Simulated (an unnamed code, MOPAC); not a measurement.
Al7As7H20 nanodot, neutral singlet in the gas phase. 

Cartesian coordinates (Å):
```xyz
34

As    -2.0918     0.1337     0.9465
Al    -0.4951    -1.5949     1.7963
Al    -1.2636     2.1928    -0.1376
As     1.0579    -2.0351    -0.1111
As     0.0899     1.2993    -1.9990
Al     1.9304    -0.3600    -1.7301
Al    -3.8836    -0.6516    -0.6839
As    -2.2170    -1.8698    -2.1306
Al    -0.9787    -3.3943    -0.6127
Al    -0.5756    -0.6074    -3.4811
As     1.0863     0.0938     3.1374
As     0.4962     3.2873     1.3066
Al     2.4296     1.9810     2.2324
As     3.3106     0.9622     0.1365
H     -2.8104     0.6616     2.1863
H     -0.6871    -2.5158     3.0871
H     -2.3540     3.2890    -0.5301
H      2.1963    -2.9011     0.4078
H      0.6331     2.4309    -2.8616
H      3.1853    -0.5457    -2.6980
H     -4.4312     0.6639    -1.4204
H     -4.8292    -1.7321     0.0279
H     -2.9474    -2.7744    -3.1164
H     -0.8792    -4.9585    -0.9131
H     -1.6159    -2.9465     0.8674
H      0.8829    -1.3485    -3.1331
H     -0.8761    -0.3186    -5.0212
H      0.4576     0.6735     4.4080
H      2.1422    -0.7422     3.8636
H     -0.1797     4.0145     2.4655
H      1.0069     4.5252     0.5759
H      3.4053     2.8250     3.1749
H      4.5227     0.1781     0.6492
H      4.1248     2.0984    -0.4890
```
Charge 0, spin multiplicity 1.

All levels are single points at this geometry (PBE-D3(BJ)/def2-SVP); Pople sets use spherical d functions. Orbital energies aren't observables, and empty levels follow the basis.

| level | HOMO (eV) | LUMO (eV) | gap (eV) | dipole (D) | vertical IE, Delta-SCF (eV) |
|---|---|---|---|---|---|
| PBE-D3(BJ)/def2-SVP in the unnamed code | -6.01 | -2.20 | 3.81 | 5.82 | 7.66 |
| PBE0-D3(BJ)/def2-SVP in the unnamed code | -6.99 | -1.49 | 5.51 | 6.24 | 8.16 |
| AM1 in MOPAC | -9.15 | -3.57 | 5.58 | 4.13 | – |
| PM3 in MOPAC | -9.12 | -4.38 | 4.74 | 6.57 | – |
| PM6 in MOPAC | -8.50 | -0.82 | 7.68 | 6.27 | – |
| PM7 in MOPAC | -9.76 | -2.60 | 7.16 | 11.81 | – |

The unnamed code is a program for electronic structure.
